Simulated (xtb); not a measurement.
Someone meant to run xtb with GFN2-xTB on C2H5Be, charge +1, singlet, geometry from GFN2-xTB (such geometries of metal compounds can be far from the true shape).

xtb was given this input:
```
$ xtb mol.xyz --gfn 2 --chrg 1 --uhf 0 --iterations 3 --json

# file mol.xyz
8

Be     1.25243836     1.07828560     1.02738118
C      0.44372619    -0.09425701     0.15906099
C     -0.93021458    -0.25516904    -0.52826233
H      0.51535554    -0.96760241     0.85150017
H      1.18714206    -0.32507853    -0.64180680
H     -1.06928763     0.48214219    -1.31003639
H     -1.74137440    -0.16066887     0.18393799
H     -0.98265868    -1.24537850    -0.97791166
```

The log (banner, timings and long lists left out):

```
          :  -> SCF convergence          0.1000000E-05 Eh   :
          :  -> wf. convergence          0.1000000E-03 e    :
          :  Broyden damping             0.4000000          :
          :  net charge                          1          :
          :  unpaired electrons                  0          :
          ...................................................

 iter      E             dE          RMSdq      gap      omega  full diag
   1     11.6132549  0.116133E+02  0.230E+01    0.45       0.0  T
   2     -4.4285277 -0.160418E+02  0.178E+01   10.92       1.0  T
   3     -5.0944705 -0.665943E+00  0.112E+01   11.36       1.0  T

   *** convergence criteria cannot be satisfied within 3 iterations ***

         #    Occupation            Energy/Eh            Energy/eV
      -------------------------------------------------------------
         1        2.0000           -1.0168734             -27.6705
         2        2.0000           -0.9337786             -25.4094
         3        2.0000           -0.8649955             -23.5377
         4        2.0000           -0.8564442             -23.3050
         5        2.0000           -0.8183834             -22.2693
         6        2.0000           -0.7505846             -20.4244
         7        2.0000           -0.6654304             -18.1073 (HOMO)
ERROR STOP

Error termination. Backtrace:
         8                         -0.2480345              -6.7494 (LUMO)
         9                         -0.1779834              -4.8432
        10                         -0.1512121              -4.1147
        11                         -0.1292530              -3.5172
        12                         -0.0852645              -2.3202
       ...                                ...                  ...
        17                          1.2492639              33.9942
      -------------------------------------------------------------
                  HL-Gap            0.4173958 Eh           11.3579 eV
             Fermi-level           -0.4567324 Eh          -12.4283 eV

########################################################################
[ERROR] Program stopped due to fatal error
-3- Single point calculation terminated
-2- xtb_calculator_singlepoint: Electronic structure method terminated
-1- scf: Self consistent charge iterator did not converge
########################################################################

abnormal termination of xtb
```

**Question.** Diagnose this run.

**Answer.** --iterations 3 is too few SCF cycles. The run doesn't converge: `-1- scf: Self consistent charge iterator did not converge`. Mend: leave the default.
```diff
-$ xtb mol.xyz --gfn 2 --chrg 1 --uhf 0 --iterations 3 --json
+$ xtb mol.xyz --gfn 2 --chrg 1 --uhf 0 --json
```
The mended run converges to -6.97009 Eh.
